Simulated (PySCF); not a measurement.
Successive ionisation energies of rutherfordium

Calculated with PySCF 2.14, two-component X2C-1e (Gaussian nucleus, no Breit or QED terms), each ion in its own even-tempered basis; GMP2 freezes the deep shells of the larger ions and drops the highest virtual spinors; eV.

```tsv
ion	configuration	GHF (screened spin-orbit)	GMP2 (screened spin-orbit)	NIST	kind
Rf⁷⁰⁺	[Ar] 3d10 4s2 4p4	5295.7	5296.6	5300 ± 60	theoretical
Rf⁷¹⁺	[Ar] 3d10 4s2 4p3	5381.5	5382.4	5390 ± 60	theoretical
Rf⁷²⁺	[Ar] 3d10 4s2 4p2	6083.6	6085.2	6100 ± 70	theoretical
Rf⁷³⁺	[Ar] 3d10 4s2 4p1	6184.8	6185.3	6200 ± 90	theoretical
Rf⁷⁴⁺	[Ar] 3d10 4s2	6429.6	6432.8	6470 ± 90	theoretical
Rf⁷⁵⁺	[Ar] 3d10 4s1	6527.1	6528.5	6570 ± 100	theoretical
Rf⁷⁶⁺	[Ar] 3d10	10175.7	10177.1	10170 ± 110	theoretical
Rf⁷⁷⁺	[Ar] 3d9	10366.5	10367.9	10360 ± 120	theoretical
Rf⁷⁸⁺	[Ar] 3d8	10567.7	10568.8	10560 ± 120	theoretical
Rf⁷⁹⁺	[Ar] 3d7	10782.2	10782.4	10780 ± 140	theoretical
Rf⁸⁰⁺	[Ar] 3d6	10986.3	10986.1	10980 ± 150	theoretical
Rf⁸¹⁺	[Ar] 3d5	11184.4	11184.3	11180 ± 160	theoretical
```

(1) Where is the largest relative jump?

Answers

(1) From Rf⁷⁵⁺ to Rf⁷⁶⁺: 6528.5 to 10177.1 eV, where the electron removed from [Ar] 3d10 comes from a deeper shell or subshell.
